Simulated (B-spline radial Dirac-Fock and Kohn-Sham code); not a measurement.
## Compton profile of Pu⁹⁺

System: the Pu⁹⁺ ion, configuration [Xe] 4f14 5d10 5f3 6s2 6p2.

The computed values come from a radial B-spline solver: the impulse approximation on Dirac-Fock densities. pz is in atomic units of momentum; subshell profiles are per electron, for a selection of subshells; open shells are spread over both j values by their weights.

```tsv
pz	J total	J 4f7/2	J 6s1/2	J 6p1/2	J 6p3/2
0	7.361	0.0459	0.456	0.307	0.335
0.2	7.314	0.0459	0.435	0.307	0.335
0.3	7.256	0.0459	0.411	0.306	0.333
0.4	7.178	0.0459	0.380	0.304	0.330
0.5	7.080	0.0459	0.343	0.300	0.324
0.6	6.967	0.0459	0.304	0.293	0.314
0.8	6.703	0.0459	0.223	0.270	0.282
1	6.417	0.0459	0.154	0.235	0.235
1.2	6.132	0.0459	0.103	0.191	0.181
1.4	5.866	0.0459	0.0716	0.145	0.128
1.6	5.623	0.0459	0.0564	0.104	0.0856
1.8	5.398	0.0459	0.0513	0.0710	0.0561
2	5.180	0.0459	0.0506	0.0483	0.0389
2.5	4.614	0.0458	0.0467	0.0260	0.0278
3	4.016	0.0458	0.0325	0.0244	0.0268
4	3.010	0.0453	0.00975	0.0166	0.0129
5	2.430	0.0439	0.00640	0.00627	0.00419
7	1.807	0.0374	0.00391	0.00256	0.00279
10	1.122	0.0232	0.000811	0.00124	0.000794
15	0.5558	0.00731	0.000464	0.000259	0.000296
20	0.3192	0.00201	9.94e-05	0.000193	0.000145
30	0.1295	0.000166	6.12e-05	2.50e-05	2.13e-05
40	0.06257	1.82e-05	1.93e-05	1.51e-05	1.89e-05
60	0.02065	< 1e-6	2.31e-06	8.59e-06	6.26e-06
100	0.004955	< 1e-6	1.54e-06	1.26e-06	< 1e-6
```

J(0) = 7.361. The 6s1/2 subshell gives the largest part, 12 %.

Mean momentum ⟨p⟩ by subshell (a.u.): 1s1/2 116, 2s1/2 41.2, 2p1/2 53.4, 2p3/2 42.4, 3s1/2 20.4, 3p1/2 24.2, 3p3/2 20.9, 3d3/2 25.1, 3d5/2 24.2, 4s1/2 10.9, 4p1/2 12.3, 4p3/2 10.9, 4d3/2 12.3, 4d5/2 11.9, 4f5/2 13.0, 4f7/2 12.8, 5s1/2 5.50, 5p1/2 5.92, 5p3/2 5.30, 5d3/2 5.47, 5d5/2 5.28, 5f5/2 4.65, 5f7/2 4.58, 6s1/2 2.72, 6p1/2 2.84, 6p3/2 2.58.
